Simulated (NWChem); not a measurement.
```json
[
 {"": "A", "SMILES": "C(/C)=C/C", "formula": "C4H8", "geometry optimised at": "B3LYP/6-31G* (spherical d)"},
 {"": "B", "SMILES": "C[O][Al]([F])[SH]", "formula": "CH4AlFOS", "geometry optimised at": "PBE0/def2-SVP"},
 {"": "C", "SMILES": "C(N)[SiH3]", "formula": "CH7NSi", "geometry optimised at": "PBE0/def2-SVP"},
 {"": "D", "SMILES": "CS[Te]S", "formula": "CH4S2Te", "geometry optimised at": "PBE0/def2-SVP"}
]
```

**Question.** Rank by dipole moment, lowest first, as NWChem gives it at B3PW91/def2-SVP; def2 core potentials past Kr. Flexible species stand in one conformer each, which need not be the lowest.

**Answer.** A (0.25 D), D (0.71 D), B (1.05 D), C (1.74 D)
